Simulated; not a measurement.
Consider the ligand exchange at a Mg–S bond: `C[O][Mg][S]C` + NH₃ → `C[O][Mg][NH2]` + CH₃SH.

Program: an electronic-structure code. Geometries: PBE0-D4/def2-TZVP. ΔE: electronic, gas phase. CBS: MP2 limit from def2 TZ/QZ plus the TZ coupled-cluster correction, frozen cores. This one scheme is used for every species. DFT in def2-TZVPP. B3LYP here is the variant with VWN-RPA as its local correlation; programs differ in this. HSE06 is defined as in plane-wave codes. For Mg outer-core shells are correlated without core-valence functions, which leaves a few kJ/mol of doubt a bond. Each species was taken in one conformer, which may not be the lowest.

`C[O][Mg][S]C`:

Cartesian coordinates in Å:
```
C 1.360 -2.441 -1.192
O 0.475 -1.531 -0.661
Mg -0.669 -0.381 0.015
S -2.145 1.122 0.894
C -1.114 2.601 1.193
H 0.882 -3.413 -1.380
H 1.775 -2.094 -2.149
H 2.209 -2.623 -0.518
H -0.316 2.404 1.909
H -1.769 3.362 1.617
H -0.688 2.995 0.271
```

NH₃:

```xyz
4

N     0.170    0.126    0.186
H     0.299    0.494   -0.748
H     0.338   -0.871    0.139
H    -0.807    0.251    0.423
```

`C[O][Mg][NH2]`:

```xyz
9

C    -1.405   -1.223   -1.114
O    -0.510   -0.451   -0.411
Mg    0.628    0.543    0.495
N     1.843    1.605    1.461
H    -2.444   -0.907   -0.941
H    -1.340   -2.285   -0.831
H    -1.228   -1.169   -2.198
H     2.300    2.441    1.132
H     2.157    1.445    2.406
```

CH₃SH:

Z-matrix (Å, degrees):
```
C
S 1 1.806
H 1 1.089 2 111.5
H 1 1.089 2 111.5 3 -123.8
H 1 1.090 2 106.2 3 118.1
H 2 1.342 1 97.1 3 61.9
```

Is it downhill or uphill in electronic energy at CCSD(T)/CBS, and by how much? (Best estimate.)

The calculation gave: Uphill: ΔE = +60.1 kJ/mol.

What do these levels give: B3LYP-D4, PBE0, r2SCANh, HSE06, RPA@PBE/def2-TZVPP, CCSD/def2-TZVPP? (Estimate.)

The calculation gave: B3LYP-D4 58.1, PBE0 63.2, r2SCANh 61.1, HSE06 63.6, RPA@PBE/def2-TZVPP 54.0, CCSD/def2-TZVPP 56.4 kJ/mol.

Largest T1 diagnostic among the species: 0.010.

Leaving LDA and LC-ωPBE aside and taking each functional with its dispersion term where it has one, the values, not all of them listed here, spread over 10.8 kJ/mol, from CAM-B3LYP-D4 to HSE06-D4. LDA lies −3.7 kJ/mol from PBE without D4. From BLYP to BHLYP (50 % exact exchange), in def2-TZVPP and without D4, ΔE moves by +4.5 kJ/mol. In def2-TZVPP, CCSD(T) changes the Hartree–Fock value by −5.5 kJ/mol (the triples alone add +1.0 kJ/mol) and MP2 changes it by −5.3 kJ/mol.

Wall times of runs on species here (4 to 11 atoms): LC-wPBE/def2-TZVPP single point (4 runs), 0.4 to 2.2 s each; PBE0-D4/def2-TZVPP single point (4 runs), 0.35 to 2.4 s each; CAM-B3LYP-D4/def2-TZVPP single point (4 runs), 0.45 to 2.7 s each; PBE0-D4/def2-TZVP relaxation (4 runs), 2.4 to 18 s each; CCSD(T)/def2-TZVPP single point (4 runs), 1.4 to 92 s each; PBE0-D4/def2-TZVP vibrational analysis (4 runs), 7.5 to 92 s each. They ran on 2 to 4 threads of various AMD EPYC, Arm Neoverse and Intel Xeon processors. The hosts were shared with other jobs. The program was a development build.
